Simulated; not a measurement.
The iron ion Fe4+, configuration [Ar] 3d4. Method: scalar-relativistic Kohn-Sham, PBE, spin-unpolarised, spherical densities, point nucleus; computed with a radial shooting solver on a logarithmic mesh with Libxc functionals.

Normalised radial functions P(r) = r R(r), r in bohr:

| r | 2p | 3s |
|---|---|---|
| 0.007132 | 0.0264 | 0.1876 |
| 0.008995 | 0.0405 | 0.2236 |
| 0.01143 | 0.0627 | 0.2642 |
| 0.01442 | 0.0953 | 0.3043 |
| 0.01833 | 0.1453 | 0.3428 |
| 0.0233 | 0.2191 | 0.3716 |
| 0.02939 | 0.3209 | 0.3815 |
| 0.03736 | 0.4669 | 0.3612 |
| 0.04712 | 0.6552 | 0.2993 |
| 0.0599 | 0.9017 | 0.1800 |
| 0.07614 | 1.1935 | 0.0005 |
| 0.09603 | 1.4946 | -0.2182 |
| 0.1221 | 1.7792 | -0.4534 |
| 0.154 | 1.9644 | -0.6260 |
| 0.1957 | 1.9922 | -0.6630 |
| 0.2488 | 1.8097 | -0.4824 |
| 0.3138 | 1.4512 | -0.0887 |
| 0.3989 | 0.9823 | 0.4584 |
| 0.503 | 0.5576 | 0.9535 |
| 0.6395 | 0.2442 | 1.2369 |
| 0.8064 | 0.0826 | 1.1970 |
| 1.025 | 0.0187 | 0.8993 |
| 1.303 | 0.0027 | 0.5216 |
| 1.644 | 0.0002 | 0.2346 |
| 2.089 | 0.0000 | 0.0737 |
| 2.635 | 0.0000 | 0.0162 |
| 3.35 | 0.0000 | 0.0020 |

2p: eigenvalue -760.15 eV, 0 radial nodes, <r> = 0.236 bohr, 90 % of the charge inside 0.386 bohr. 3s: eigenvalue -152.45 eV, 2 radial nodes at r = 0.0762, 0.327 bohr, <r> = 0.795 bohr, 90 % of the charge inside 1.18 bohr.

The calculation behind this needed 0.07 s of wall time on one thread (processor not recorded).
